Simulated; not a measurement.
Problem. Excited configurations of the americium ion Am2+: one electron is placed in a higher orbital outside [Rn] 5f6. The ground configuration is [Rn] 5f7. All-electron calculation, scalar-relativistic Kohn-Sham, PBE, spin-unpolarised, spherical densities, point nucleus. Program: a radial shooting solver on a logarithmic mesh with Libxc functionals. Excitation = E - E(ground); binding = E(ion) - E, where the ion is the core of charge +3; n* = 3/sqrt(2 binding) in atomic units, and the quantum defect is n - n*.

| outer orbital | excitation (eV) | binding (eV) | n* | quantum defect | eigenvalue (eV) | <r> (bohr) |
|---|---|---|---|---|---|---|
| 6d | 4.057 | 18.635 | 2.563 | 3.437 | -14.476 | 2.636 |
| 6f | 14.892 | 7.800 | 3.962 | 2.038 | -6.193 | 5.902 |
| 7s | 3.019 | 19.673 | 2.495 | 4.505 | -16.446 | 3.318 |
| 7d | 13.595 | 9.097 | 3.669 | 3.331 | -7.593 | 6.042 |
| 7f | 17.493 | 5.199 | 4.853 | 2.147 | -4.312 | 10.10 |

Estimate the row for 7p.

Solution. excitation (eV) 8.481; binding (eV) 14.211; n* 2.935; quantum defect 4.065; eigenvalue (eV) -11.817; <r> (bohr) 4.226. The Delta-SCF ionisation energy is 22.692 eV (NIST Atomic Spectra Database: 21.7 eV, semi-empirical). Self-interaction in the functional shifts the binding energies and quantum defects, so they are the method's values and not measured ones. Spin polarisation and multiplet splitting are left out, so open shells lie too high by an amount that depends on their filling. Spin-orbit splitting is averaged out at the scalar-relativistic level.

Beside tabulated values, note that spin-unpolarised runs miss the spin-polarisation part of the exchange energy of open shells, and scalar-relativistic runs lack spin-orbit coupling.

Timing: 8 timed runs behind this took 0.25 to 0.29 s of wall time each (median 0.27 s), on one thread (processor not recorded).
